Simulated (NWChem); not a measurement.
# BH4SCl; SMILES of its parts BCl.S

```xyz
7

B      0.9567     0.1633     0.0000
H      1.5778     0.0106    -1.0309
H      1.5778     0.0106     1.0309
Cl    -0.2108     1.5643     0.0000
S     -0.1427    -1.5547     0.0000
H     -1.0366    -1.2781     0.9786
H     -1.0366    -1.2781    -0.9786
```
Atoms are numbered in this order, from 1.

Results from NWChem. All runs use the structure optimised with PBE0/def2-SVP. LC-ωPBE (HJS hole) with def2-SVP; x = 1 − exp(−ω/0.25 bohr⁻¹) is a scale chosen for this fit.

```csv
row,x,−ε(HOMO) (eV)
ω = 0.05,0.181,6.80
ω = 0.25,0.632,9.20
ω = 0.30,0.699,9.61
ω = 0.40,0.798,withheld
ω = 0.80,0.959,11.43
```

Question: Fit a straight line of the last column on the one before it, predict the withheld value, and compare with the run.

Answer: 
1. Means of the 4 shown rows: x = 0.6178, y = 9.260. Slope Σ(x − x̄)(y − ȳ)/Σ(x − x̄)² = 1.842/0.3140 = 5.868; intercept 5.635.
2. The shown rows scatter about the line by 0.137 (root mean square); the largest residual is +0.17, at ω = 0.80.
3. At x = 0.798 (ω = 0.40; inside the shown range) the line gives 10.32.
4. The run gives 10.26, -0.06 from the line, 0.4 times the scatter.
